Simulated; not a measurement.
Values are calculated unless marked as measured or tabulated.
All-electron atom: Ar IV in [Ne] 3s1 3p3 3d1 (not the ground configuration). Code: a radial shooting solver on a logarithmic mesh with Libxc functionals. Model: scalar-relativistic Kohn-Sham, BLYP, spin-polarised, spherical densities, finite nucleus; open shells are filled with parallel spins first; Fermi nuclear charge, rms radius 3.4274 fm.

Normalised radial functions P(r) = r R(r), r in bohr:

r        2s down
0.01039   0.3693
0.0119    0.4106
0.01353   0.4520
0.01537   0.4952
0.01761   0.5426
0.02002   0.5877
0.02293   0.6346
0.02607   0.6764
0.02963   0.7137
0.03394   0.7458
0.03858   0.7658
0.0442    0.7724
0.05023   0.7608
0.05709   0.7278
0.06541   0.6648
0.07434   0.5753
0.08517   0.4447
0.0968    0.2868
0.1109    0.0825
0.126    -0.1408
0.1433   -0.3874
0.1641   -0.6637
0.1865   -0.9229
0.2137   -1.1788
0.2429   -1.3824
0.2761   -1.5325
0.3163   -1.6177
0.3595   -1.6195
0.4118   -1.5380
0.4681   -1.3918
0.5363   -1.1813
0.6095   -0.9549
0.6927   -0.7257
0.7936   -0.5034
0.902    -0.3303
1.033    -0.1925
1.175    -0.1052
1.335    -0.0518
1.529    -0.0215
1.738    -0.0082
1.991    -0.0025
2.263    -0.0007
2.572    -0.0002
2.947    0.0000
3.35     0.0000
3.838    0.0000
4.362    0.0000
4.997    0.0000
5.68     0.0000
6.455    0.0000
7.396    0.0000
8.405    0.0000
9.63     0.0000
10.95    0.0000

2s down: eigenvalue -346.49 eV, 1 radial node at r = 0.116 bohr, <r> = 0.413 bohr, 90 % of the charge inside 0.644 bohr.

Run time: the run behind this needed 0.14 s of wall time on one thread (processor not recorded).
